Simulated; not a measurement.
Relative stability

The two ends of one reaction step of CH7BN2, closed shell (PBE0-D4/def2-TZVP).

A:

```
11
angstrom
B 0.5713 -1.0325 0.2775
N -0.1748 0.3791 0.5240
C -0.9611 0.8589 -0.6230
N 1.8886 -0.8443 0.2577
H 0.6336 0.9780 0.6996
H -0.2251 -1.9306 0.1523
H -0.7486 0.3590 1.3628
H -1.7343 0.1261 -0.8510
H -1.4200 1.8270 -0.4173
H -0.2932 0.9411 -1.4789
H 2.4635 -1.6618 0.0963
```

B:

B1  (0.324, -0.861, 0.682)
N2  (-0.797, -0.039, 0.453)
C3  (-0.894, 1.006, -0.535)
N4  (1.523, -0.727, -0.048)
H5  (1.665, -0.070, -0.794)
H6  (0.254, -1.702, 1.535)
H7  (-1.640, -0.221, 0.966)
H8  (-1.081, 0.622, -1.546)
H9  (-1.703, 1.697, -0.288)
H10  (0.027, 1.595, -0.566)
H11  (2.323, -1.301, 0.141)
(Å)

Program: an electronic-structure code. Basis: def2-TZVPP. Cores are frozen in the correlated methods. B3LYP uses VWN-RPA correlation.

Problem. Which structure is lower at CCSD(T), and by how much? (Judge from chemistry; the value comes from the calculation.)

Solution. Computed: B, by 177.5 kJ/mol (electronic energy, against the other). By their contacts, A is CH₇BN₂ ([CH3][NH2][BH][NH]) and B is CH₇BN₂ ([CH3][NH][BH][NH2]).

All methods give the same order:

```csv
method,E(B) − E(A) (kJ/mol)
SPW92,-182.7
PBE-D4,-176.8
BLYP-D4,-175.9
r2SCAN-D4,-183.8
B97M-V,-184.3
PBE0-D4,-187.8
B3LYP-D4,-185.9
r2SCAN0-D4,-191.7
BHLYP-D4,-197.6
CAM-B3LYP-D4,-191.4
wB97X-V,-189.1
wB97M-V,-184.8
B2PLYP,-183.0
PBE-QIDH,-189.4
RPA on PBE,-172.6
HF,-208.2
MP2,-178.9
CCSD,-183.7
CCSD(T),-177.5
```

No T1 diagnostic of these runs exceeds 0.013.

Labels in which every atom is bracketed show which atoms are joined, not bond orders.

For scale, one of the runs: CCSD(T)/def2-TZVPP, 222 basis functions, launched by `dft run in.yaml --threads 4 --pin off --events-out ev --progress --plain --max-ram 9574MiB`. Time: 58 s of wall clock on 4 CPU threads of an Arm Neoverse V1; the host was shared. Peak host memory: 3.7 GiB.
